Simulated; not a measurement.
Results of a calculation; reference values are marked as such.
All-electron atom: K10+ in [He] 2p5 3d2 (not the ground configuration).

Level of theory: Dirac Kohn-Sham, PBE, spin-unpolarised, spherical densities, point nucleus; open shells fill j = l - 1/2 first (a radial shooting solver on a logarithmic mesh with Libxc functionals).

Energy parts (hartree):
| part | energy |
|---|---|
| total | -521.91299 |
| kinetic | 525.80780 |
| electron-nucleus | -1143.37270 |
| Hartree | 118.82911 |
| exchange-correlation | -23.17721 |

Orbitals (lengths in bohr, moments of r in powers of bohr; r(90%) holds 90 % of the orbital's charge):
orbital  occ.  eigenvalue (hartree)  r(90%)     <r^2>
1s1/2       2             -143.4425   0.144  0.008769
2s1/2       0             -24.09703   0.563    0.1567
2p1/2       2             -21.88713   0.523    0.1255
2p3/2       3             -21.76018   0.525    0.1270
3p1/2       0              -7.82461    1.38    0.9927
3p3/2       0              -7.79797    1.38    0.9996
3d3/2       2              -6.89309    1.31    0.8419
3d5/2       0              -6.88816    1.31    0.8435

The highest occupied level is 3d3/2 at -187.57 eV. The configuration is held as typed, so some empty levels lie below it. Summed over all electrons, <r^2> = 2.333 bohr^2, which gives a Langevin (diamagnetic) susceptibility term of -1.85 x 10^-6 cm^3/mol.

The run behind this took 0.07 s (wall time) on one thread (processor not recorded).
